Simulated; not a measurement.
Reactions of CH6OSiSn, SMILES `O=[C]([SiH3])[SnH3]`.

Computed with an electronic-structure code on PBE0-D4/def2-TZVP structures; ΔE is electronic, products minus reactants. CCSD(T)/CBS is the MP2 limit (def2-TZVPP, def2-QZVPP) plus CCSD(T) − MP2 in def2-TZVPP, frozen cores. This one scheme is used for every species. DFT in def2-TZVPP. Elements past krypton have def2 core potentials. For Ga, Ge, Se, Sn outer-core shells are correlated without core-valence functions, which leaves a few kJ/mol of doubt a bond. Scalar relativity is left out up to krypton. Each species was taken in one conformer, which may not be the lowest.

```csv
reaction,PBE0-D4 (kJ/mol),CCSD(T)/CBS(def2) (kJ/mol)
`O=[C]([SiH3])[SnH3]` + `B[SiH](C)Cl` → `B[SiH](Cl)[SnH3]` + `CC(=O)[SiH3]`,-57,-44
`O=[C]([SiH3])[SnH3]` + `[OH][GeH2][O][SiH3]` → `[SiH3][O][GeH2][O][SiH3]` + `O=[CH][SnH3]`,-103,-113
`O=[C]([SiH3])[SnH3]` + `CO[SiH](O)O` → `CO[SiH](O)O[SiH3]` + `O=[CH][SnH3]`,-106,-116
`O=[C]([SiH3])[SnH3]` + `CCSS` → `CCSS[SiH3]` + `O=[CH][SnH3]`,-71,-72
`O=[C]([SiH3])[SnH3]` + H₂Se → `O=C([SiH3])[SeH]` + `[SnH4]`,-39,-31
`O=[C]([SiH3])[SnH3]` + H₂S → `O=C([SiH3])S` + `[SnH4]`,-43,-31
`O=[C]([SiH3])[SnH3]` + `OC(F)(F)F` → `FC(F)(F)O[SiH3]` + `O=[CH][SnH3]`,-86,-97
`O=[C]([SiH3])[SnH3]` + `[NH2][Al]([NH2])[F]` → `[NH2][Al]([F])[NH][SiH3]` + `O=[CH][SnH3]`,-65,-70
`O=[C]([SiH3])[SnH3]` + `O[BH][GaH2]` → `[GaH2][SnH3]` + `O=C([SiH3])BO`,-104,-106
`O=[C]([SiH3])[SnH3]` + `O[SiH](Cl)Cl` → `[SiH3]O[SiH](Cl)Cl` + `O=[CH][SnH3]`,-106,-117
```

Largest T1 diagnostic: 0.017, for `O=C([SiH3])S`.

Wall times of runs on species here (3 to 14 atoms): PBE0-D4/def2-TZVPP single point (25 runs), 0.25 to 12 s each on 2 to 8 threads, plus one NVIDIA H100 GPU for one of the runs; PBE0-D4/def2-TZVP vibrational analysis (18 runs), 2.9 s to 9.5 min each on 2 to 8 threads. They ran on various AMD EPYC, Arm Neoverse and Intel Xeon processors (where recorded). Some hosts and some GPUs were shared, so the times are rough. The program was a development build.
